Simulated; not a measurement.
Reactions of GeH9NSi2, SMILES `[SiH3][N]([SiH3])[GeH3]`.

Program: an electronic-structure code. Geometries: PBE0-D4/def2-TZVP. ΔE: electronic, gas phase. CCSD(T)/CBS adds triple-zeta CCSD(T) − MP2 to the extrapolated MP2 energy (def2 sets, frozen cores). This one scheme is used for every species. Functionals use def2-TZVPP. Open shells (•) are unrestricted, without spin–orbit coupling. For As, Ge, Mg, Se outer-core shells are correlated without core-valence functions, which leaves a few kJ/mol of doubt a bond. Scalar relativity is left out up to krypton. Each species was taken in one conformer, which may not be the lowest.

| reaction | B2PLYP (eV) | ωB97M-V (eV) | CCSD(T)/CBS(def2) (eV) |
| --- | --- | --- | --- |
| `[SiH3][N]([SiH3])[GeH3]` → `[SiH3]N[SiH3]` + `[GeH2]` | 1.76 | 1.78 | 1.92 |
| `[SiH3][N]([SiH3])[GeH3]` + `[OH][Mg][Cl]` → `[SiH3][O][Mg][Cl]` + `[SiH3][NH][GeH3]` | -0.70 | -0.61 | -0.62 |
| `[SiH3][N]([SiH3])[GeH3]` + `OC(F)[SiH3]` → `FC([SiH3])O[SiH3]` + `[SiH3][NH][GeH3]` | -0.30 | -0.24 | -0.22 |
| `[SiH3][N]([SiH3])[GeH3]` + `O[AsH2]` → `O[AsH][SiH3]` + `[SiH3][NH][GeH3]` | 0.35 | 0.38 | 0.39 |
| `[SiH3][N]([SiH3])[GeH3]` → `[SiH3][NH][GeH3]` + `[SiH2]` | 2.97 | 3.00 | 3.08 |
| `[SiH3][N]([SiH3])[GeH3]` + `CSCF` → `FCSC[SiH3]` + `[SiH3][NH][GeH3]` | 0.68 | 0.67 | 0.70 |
| `[SiH3][N]([SiH3])[GeH3]` + `O[CH2][AlH][Cl]` → `[SiH3]O[CH2][AlH][Cl]` + `[SiH3][NH][GeH3]` | -0.41 | -0.39 | -0.37 |
| `[SiH3][N]([SiH3])[GeH3]` + `[SiH3][SeH]` → `[SiH3][Se][GeH3]` + `[SiH3]N[SiH3]` | -0.54 | -0.53 | -0.50 |
| `[SiH3][N]([SiH3])[GeH3]` + `CC#CS` → `CC#C[S][GeH3]` + `[SiH3]N[SiH3]` | -0.43 | -0.39 | -0.36 |
| `[SiH3][N]([SiH3])[GeH3]` → `[GeH3]`• + `[SiH3][N][SiH3]`• | 3.97 | 4.10 | 4.30 |

Largest T1 diagnostic: 0.018, for `[SiH3][N][SiH3]`•.

Wall-clock times of runs on species here (3 to 13 atoms): PBE0-D4/def2-TZVPP single point (21 runs), 0.25 to 5.5 s each; wB97M-V/def2-TZVPP single point (21 runs), 0.85 to 23 s each; PBE0-D4/def2-TZVP relaxation (21 runs), 1.3 s to 2.6 min each; PBE0-D4/def2-TZVP vibrational analysis (17 runs), 0.9 s to 4 min each. They ran on 2 to 4 threads of various Arm Neoverse and Intel Xeon processors (where recorded). Some hosts were shared with other jobs. The program was a development build.
